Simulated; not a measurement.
The gradient vanishes at this geometry of C2H4Ge2 (point group C1).

```xyz
8

C      1.0861    -0.0784    -0.6588
C     -0.2102     0.2309    -0.8311
Ge    -1.1913     1.5164     0.5288
Ge     0.6927    -0.0211     1.2192
H      1.7845    -0.5338    -1.3502
H     -0.8053    -0.1122    -1.6801
H     -2.3125     0.4553     0.9693
H      0.9560    -1.4572     1.8031
```
Charge 0, spin multiplicity 1.

**Question.** Is this stationary point a minimum or a saddle point for B3LYP (VWN5)/def2-TZVP, restricted? Give the evidence from the Hessian.

**Answer.** Minimum. Modes (cm⁻¹): 173, 262, 278, 376, 458, 515, 569, 653, 687, 764, 933, 961 (the lowest ones). Another start of this set ends 0.87 eV lower at this level ([CH3][Ge]1=[Ge]=[CH]1; Cs). The multiplicity was held at 1; other spin states were not compared, and one may lie lower.
